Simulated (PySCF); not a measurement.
## Computed structure and properties of Dy(Cp)2(NH2)

System: Dy(Cp)2(NH2) (singlet in the valence; each metal's 4f electrons, 9 of them, lie in its core potential, out of spins and levels); start: template (C2). Method: PySCF 2.14.0, RKS r2SCAN, Dy lcecp-1-SVP with ECP55, C def2-SVP, H def2-SVP, N def2-SVP; non-relativistic Hamiltonian with scalar-relativistic core potentials where named; density fitting; no spin-orbit coupling.

Input of the relaxation:

```python
mol = gto.M(atom='''
Dy    -0.00000     0.00000    -0.31128
C      2.01810    -1.21000     0.71592
C      2.54010    -0.37390    -0.30968
C      2.34070     0.97890     0.08202
C      1.69550     0.97890     1.34972
C      1.49610    -0.37390     1.74152
H      2.06270    -2.30000     0.73852
H      3.05490    -0.71070    -1.21088
H      2.67590     1.86070    -0.46628
H      1.44950     1.86070     1.94342
H      1.07050    -0.71070     2.68802
C     -2.01810     1.21000     0.71592
C     -2.54010     0.37390    -0.30968
C     -2.34070    -0.97890     0.08202
C     -1.69550    -0.97890     1.34972
C     -1.49610     0.37390     1.74152
H     -2.06270     2.30000     0.73852
H     -3.05490     0.71070    -1.21088
H     -2.67590    -1.86070    -0.46628
H     -1.44950    -1.86070     1.94342
H     -1.07050     0.71070     2.68802
N     -0.00000     0.00000    -2.56798
H     -0.00000    -0.83000    -3.15798
H     -0.00000     0.83000    -3.15798''',
    basis={'Dy': 'lcecp-1-SVP', 'C': 'def2-SVP', 'H': 'def2-SVP', 'N': 'def2-SVP'},
    ecp={'Dy': 'lcecp-1-SVP'},
    charge=0, spin=0)
mf = dft.RKS(mol, xc='R2SCAN')
mf.grids.atom_grid = (50, 194)  # f atoms: unpruned, at least (60, 302)
mf = mf.density_fit()  # fitting sets: Dy AutoAux, C def2-universal-JKFIT, H def2-universal-JKFIT, N def2-universal-JKFIT
mf.conv_tol = 1e-08; mf.max_cycle = 55
mf.kernel(dm0)  # dm0: converged density of the start geometry
# quasi-Newton relaxation in Cartesian coordinates to a largest gradient under 0.00045 Eh/bohr, steps kept in the point group
```

Run from Python with OMP_NUM_THREADS=4; the lines above give its settings. Where DIIS fails, smearing, a level shift and second-order steps follow.
It took 18 min on 4 threads of Intel(R) Xeon(R) Platinum 8259CL CPU @ 2.50GHz (Skylake/Cascade Lake), on a shared host, from the converged density of the start.

Course of the relaxation:

```json
{"step": "0", "energy above end (eV)": "0.7190", "largest force component within the symmetry (eV/Å)": "2.295"}
{"step": "1", "energy above end (eV)": "0.5566", "largest force component within the symmetry (eV/Å)": "1.708"}
{"step": "2", "energy above end (eV)": "0.4190", "largest force component within the symmetry (eV/Å)": "0.656"}
{"step": "3", "energy above end (eV)": "0.3911", "largest force component within the symmetry (eV/Å)": "0.285"}
{"step": "4", "energy above end (eV)": "0.3704", "largest force component within the symmetry (eV/Å)": "0.120"}
{"step": "5", "energy above end (eV)": "0.3629", "largest force component within the symmetry (eV/Å)": "0.099"}
{"step": "6", "energy above end (eV)": "0.3593", "largest force component within the symmetry (eV/Å)": "0.109"}
{"step": "7", "energy above end (eV)": "0.3536", "largest force component within the symmetry (eV/Å)": "0.239"}
{"step": "22", "energy above end (eV)": "0.0019", "largest force component within the symmetry (eV/Å)": "0.105"}
{"step": "23", "energy above end (eV)": "0.0010", "largest force component within the symmetry (eV/Å)": "0.079"}
{"step": "24", "energy above end (eV)": "0.0005", "largest force component within the symmetry (eV/Å)": "0.045"}
{"step": "25", "energy above end (eV)": "0.0002", "largest force component within the symmetry (eV/Å)": "0.043"}
{"step": "26", "energy above end (eV)": "0.0001", "largest force component within the symmetry (eV/Å)": "0.023"}
{"step": "27", "energy above end (eV)": "0.0000", "largest force component within the symmetry (eV/Å)": "0.011"}
```
(The steps between are left out.)

Relaxed geometry (C2):

```xyz
24

Dy    0.0000    0.0000   -0.2097
C     2.2351   -1.1742    0.6999
C     2.6616   -0.3369   -0.3682
C     2.4695    1.0111    0.0293
C     1.9264    1.0096    1.3460
C     1.7910   -0.3417    1.7622
H     2.2806   -2.2659    0.7159
H     3.0714   -0.6730   -1.3221
H     2.7151    1.8941   -0.5647
H     1.6909    1.8912    1.9467
H     1.4163   -0.6806    2.7301
C    -2.2351    1.1742    0.6999
C    -2.6616    0.3369   -0.3682
C    -2.4695   -1.0111    0.0293
C    -1.9264   -1.0096    1.3460
C    -1.7910    0.3417    1.7622
H    -2.2806    2.2659    0.7159
H    -3.0714    0.6730   -1.3221
H    -2.7151   -1.8941   -0.5647
H    -1.6909   -1.8912    1.9467
H    -1.4163    0.6806    2.7301
N     0.0000    0.0000   -2.3850
H    -0.8125   -0.0184   -3.0031
H     0.8125    0.0184   -3.0031
```

```json
{"contact": "Dy1–C5 (Cp)", "Å": "2.674"}
{"contact": "Dy1–C15 (Cp)", "Å": "2.674"}
{"contact": "Dy1–N22 (NH2)", "Å": "2.175"}
```

On the finer grid (75, 302):

```
HOMO                                                          : -5.29 eV
LUMO                                                          : -1.71 eV
Dipole about the centre of mass                               : 0.33 D
Set of Mulliken populations of Dy1 outside the core potential : s 2.29, p 6.40, d 1.49, f 0.05
D3(BJ) dispersion energy (not in the energies)                : -0.230 eV
```

```
atom  Mulliken (e)  Löwdin (e)  spin (e)
 Dy1          0.77        0.29      0.00
  C2         -0.14       -0.07      0.00
  C3         -0.08       -0.06      0.00
  C4         -0.11       -0.06      0.00
  C5         -0.12       -0.07      0.00
  C6         -0.08       -0.06      0.00
  H7          0.05        0.05      0.00
  H8          0.04        0.05      0.00
  H9          0.05        0.05      0.00
 H10          0.05        0.05      0.00
 H11          0.05        0.05      0.00
 C12         -0.14       -0.07      0.00
 C13         -0.08       -0.06      0.00
 C14         -0.11       -0.06      0.00
 C15         -0.12       -0.07      0.00
 C16         -0.08       -0.06      0.00
 H17          0.05        0.05      0.00
 H18          0.04        0.05      0.00
 H19          0.05        0.05      0.00
 H20          0.05        0.05      0.00
 H21          0.05        0.05      0.00
 N22         -0.47       -0.27      0.00
 H23          0.14        0.07      0.00
 H24          0.14        0.07      0.00
```

The 4f levels lie in the core potential and are missing. Their spin isn't counted.

No frequency check is given here. The steps kept the symmetry C2 of the start, so a lower state may lie off it.

Taking off one Cp (charge -1, singlet; the rest: singlet) in vacuum, both parts rigid, costs 8.30 eV; the small basis without counterpoise inflates it. Most of it is the attraction of opposite charges; other ways to part are cheaper, and one spin state was tried for the rest.

Rigid scan of Cp along the line from its metal, all other atoms held (where the atom bridges, its other bond changes as well):

```tsv
distance to the ring centre (Å)	energy (eV)
2.10	0.711
2.20	0.282
2.30	0.062
2.40	0.000
2.50	0.049
2.60	0.173
2.80	0.564
3.10	1.287
3.50	2.236
4.00	3.218
```

Taking off one NH2 (charge -1, singlet; the rest: singlet) in vacuum, both parts rigid, costs 10.36 eV; the small basis without counterpoise inflates it. Most of it is the attraction of opposite charges; other ways to part are cheaper, and one spin state was tried for the rest.

Rigid scan of NH2 along the line from its metal, all other atoms held (where the atom bridges, its other bond changes as well):

| distance to N22 (Å) | energy (eV) |
| --- | --- |
| 1.88 | 1.030 |
| 1.98 | 0.397 |
| 2.08 | 0.087 |
| 2.18 | 0.000 |
| 2.28 | 0.066 |
| 2.38 | 0.233 |
| 2.58 | 0.736 |
| 2.88 | 1.626 |
| 3.28 | 2.722 |

One start shape was tried, so this needn't be the lowest isomer.

An lcecp potential fixes the number of 4f electrons, so in runs with it no electron can move into or out of that shell.
